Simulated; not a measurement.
The gradient vanishes at this geometry of CH5NSi.

```xyz
8

N     -0.4709    -0.4618    -0.5837
C     -1.4823     0.2398    -0.2765
Si     1.1273    -0.2606     0.1382
H     -1.4908     1.0581     0.4753
H     -2.4517     0.0541    -0.7735
H      2.0444    -1.2620    -0.4745
H      1.0694    -0.4849     1.6188
H      1.6546     1.1173    -0.1242
```
Charge 0, spin multiplicity 1.

**Question.** A frequency calculation with PBE-D3(BJ)/def2-TZVP, restricted as run follows. What does it show?

**Answer.** First-order saddle, 190i cm⁻¹. Vibrational wavenumbers (cm⁻¹): 190i, 231, 433, 675, 692, 708, 896, 918, 924, 1072, 1178, 1476 (the lowest ones). The lowest imaginary mode moves mainly H4, H6, H8, H7. Stepping along it and relaxing lowers the energy by 1.97 kcal/mol: the bonds are kept (that point against this one: another conformation, C–N–Si–H torsions 0/121° against 60/180°), and the point group is then Cs (minimum). The finite-difference Hessian keeps the D3 coordination weights fixed. Another start of this set ends 15.9 kcal/mol lower than the final point (bonds 3 C–H, 1 C–Si, 2 H–N, 1 N–Si; Cs).
